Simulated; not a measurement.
# Ligand exchange: SiH2F2 + Sb(CH3)2(SiH3) → SiH(SiH3)F2 + SbH(CH3)2

Gas-phase species: SiH2F2 `F[SiH2]F`, singlet; Sb(CH3)2(SiH3), singlet; SiH(SiH3)F2, singlet; SbH(CH3)2, singlet. The partners trade H for SiH3: Si–H and Sb–SiH3 bonds give way to Si–SiH3 and Sb–H.

Shapes, held fixed at every level: PBE0-D4/def2-TZVP. Programs: an electronic-structure code. The zero-point and thermal change to 298 K, harmonic and unscaled (PBE0-D4/def2-TZVP), is -3.6 kJ/mol.

| level | kind | ΔH(298 K) (kJ/mol) | less CCSD(T)/def2-TZVPP |
| --- | --- | --- | --- |
| r2SCAN-D4/def2-TZVPP | meta-GGA | +35.7 | -4.1 |
| PBE0-D4/def2-TZVPP | global hybrid | +35.7 | -4.1 |
| wB97M-V/def2-TZVPP | range-separated hybrid | +39.2 | -0.6 |
| MP2/def2-SVP | perturbation theory | +48.0 | +8.2 |
| CCSD(T)/def2-SVP | coupled cluster or CI | +40.8 | +1.0 |
| CCSD/def2-SVP | coupled cluster or CI | +39.9 | +0.1 |
| CCSD/def2-TZVPP | coupled cluster or CI | +38.2 | -1.6 |
| CCSD(T)/def2-TZVPP | coupled cluster or CI | +39.8 | 0.0 |

The highest level, CCSD(T)/def2-TZVPP, gives ΔH(298 K) = +39.8 kJ/mol; the levels span +35.7 to +48.0. The column of differences is taken from that level and isn't an error. No measured value is set beside it here. For atoms past krypton def2 sets carry core potentials with scalar relativity. Outer-core shells of Sb are correlated, in sets that cover them unevenly.

Run times: 24 timed runs behind this (inputs of 5 to 13 atoms) took 0.3 s to 9.3 min of wall time each (median 6 s), on 2 to 4 threads of Arm Neoverse V2 (where recorded). Of these: PBE0-D4/def2-TZVPP single point (4 runs), 0.6 to 6.5 s each; PBE0-D4/def2-TZVP vibrational analysis (4 runs), 4.1 s to 6.4 min each. This isn't a like-for-like benchmark. Some hosts were shared, and the program was a development build.
